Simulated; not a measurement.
Species: Ra+. Configuration: [Rn] 7p1 (not the ground configuration).

All-electron calculation, Dirac Kohn-Sham, PBE, spin-unpolarised, spherical densities, point nucleus; open shells are shared between the two j in proportion to 2j + 1. Program: a radial shooting solver on a logarithmic mesh with Libxc functionals.

Energy parts (Ry):
part                        energy
total                  -50099.9275
kinetic                 60101.3347
electron-nucleus      -128175.9086
Hartree                 18857.7031
exchange-correlation     -883.0568

Orbitals (lengths in bohr, moments of r in powers of bohr; r(max) is where P^2 peaks):
orbital,occ.,eigenvalue (Ry),r(max),<r>,<1/r>,small-component weight
1s1/2,2,-7646.080,0.008768,0.01455,113.8,1.15e-01
2s1/2,2,-1404.070,0.05186,0.06041,28.49,2.69e-02
2p1/2,2,-1351.608,0.03743,0.04921,28.40,2.70e-02
2p3/2,4,-1125.476,0.04586,0.05890,21.65,2.32e-02
3s1/2,2,-348.5832,0.1461,0.1571,10.40,9.16e-03
3p1/2,2,-324.8470,0.1356,0.1480,10.30,9.10e-03
3p3/2,4,-273.3695,0.1525,0.1655,8.523,8.00e-03
3d3/2,4,-235.3068,0.1177,0.1431,8.426,7.89e-03
3d5/2,6,-224.6382,0.1223,0.1484,8.052,7.60e-03
4s1/2,2,-85.88763,0.3264,0.3436,4.445,3.26e-03
4p1/2,2,-75.35856,0.3229,0.3429,4.331,3.16e-03
4p3/2,4,-62.25416,0.3561,0.3786,3.719,2.73e-03
4d3/2,4,-45.34671,0.3450,0.3779,3.533,2.52e-03
4d5/2,6,-42.91394,0.3548,0.3888,3.402,2.42e-03
4f5/2,6,-20.78517,0.3060,0.3850,3.112,2.07e-03
4f7/2,8,-20.18033,0.3103,0.3907,3.062,2.03e-03
5s1/2,2,-18.25140,0.6897,0.7322,1.928,9.84e-04
5p1/2,2,-14.34220,0.7143,0.7681,1.813,8.92e-04
5p3/2,4,-11.46886,0.7868,0.8494,1.589,7.52e-04
5d3/2,4,-5.81209,0.8678,0.9791,1.352,5.66e-04
5d5/2,6,-5.40432,0.8930,1.010,1.304,5.36e-04
6s1/2,2,-3.06322,1.521,1.674,0.7858,2.17e-04
6p1/2,2,-2.02798,1.688,1.903,0.6835,1.67e-04
6p3/2,4,-1.60723,1.892,2.145,0.5965,1.31e-04
7p1/2,0.333333,-0.42737,4.770,5.264,0.2355,2.18e-05
7p3/2,0.666667,-0.38066,5.284,5.773,0.2134,1.84e-05

The highest occupied level is 7p3/2 at -5.179 eV. The density falls to 0.001 e/bohr^3 at r = 4.70 bohr.

The run behind this took 0.22 s on one thread (processor not recorded).
